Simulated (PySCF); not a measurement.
Al(H)(F)2(SH2) (AlF2H3S), SMILES S.[F][AlH][F] (of its parts, which are bonded in the computed structure), neutral, multiplicity 1.

Geometry optimised at TPSSh-D3(BJ)/def2-SVP.

All values below come from PBE/def2-TZVPD run with PySCF.

Problem. Estimate the frontier levels, gap, dipole moment and polarisability. (An estimate is asked for; the answer gives what the named calculation found.)

Solution. 
highest occupied level: -7.54 eV
lowest empty level: -1.94 eV
orbital gap: 5.60 eV
dipole moment: 3.60 D
quadrupole, principal values (traceless, Buckingham form, about the centre of nuclear charge): -4.22, -2.78, 7.01 D·Å
mean static polarisability: 51.1 bohr³ (7.57 Å³)
polarisability, principal values: 46.6, 47.2, 59.5 bohr³
